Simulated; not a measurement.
Reaction (cleavage of the Si–B bond): `CB(Cl)B[SiH3]` + `C[NH][AlH][F]` → `C[N]([SiH3])[AlH][F]` + `BB(C)Cl`

Computed with an electronic-structure code on PBE0-D4/def2-TZVP structures; ΔE is electronic, products minus reactants. CBS: MP2 limit from def2 TZ/QZ plus the TZ coupled-cluster correction, frozen cores. One conformer a species, not always the lowest.

```csv
species,CCSD/CBS(def2) energy (Eh)
`CB(Cl)B[SiH3]`,-840.68537
`C[NH][AlH][F]`,-437.64944
`C[N]([SiH3])[AlH][F]`,-727.94263
`BB(C)Cl`,-550.41317
```

Task: Work out ΔE.

Result: ΔE = (-727.94263) + (-550.41317) − (-840.68537) − (-437.64944) = -0.02099 Eh = -55.1 kJ/mol. CCSD(T)/CBS gives -54.3 kJ/mol.

Largest T1 diagnostic among the species: 0.013.

The D4 term adds −4.1 kJ/mol with B3LYP and −1.9 kJ/mol with PBE0; it sums over pairs of atoms, weighted by their polarisabilities, and B3LYP, whose exchange is more repulsive, gets the larger term. From PBE to PBE0 (25 % exact exchange), in def2-TZVPP and without D4, ΔE moves by −7.2 kJ/mol.

B3LYP here is the variant with VWN-RPA as its local correlation; programs differ in this.

Wall-clock times of runs on species here (9 to 12 atoms): PBE0-D4/def2-TZVPP single point (4 runs), 2.6 to 3.5 s each on 2 to 4 threads; PBE0-D4/def2-TZVP vibrational analysis (2 runs), 2.2 min each on 2 threads. They ran on Arm Neoverse V1 or Intel Xeon Platinum 8488C (where recorded). Some hosts were shared with other jobs. The program was a development build.
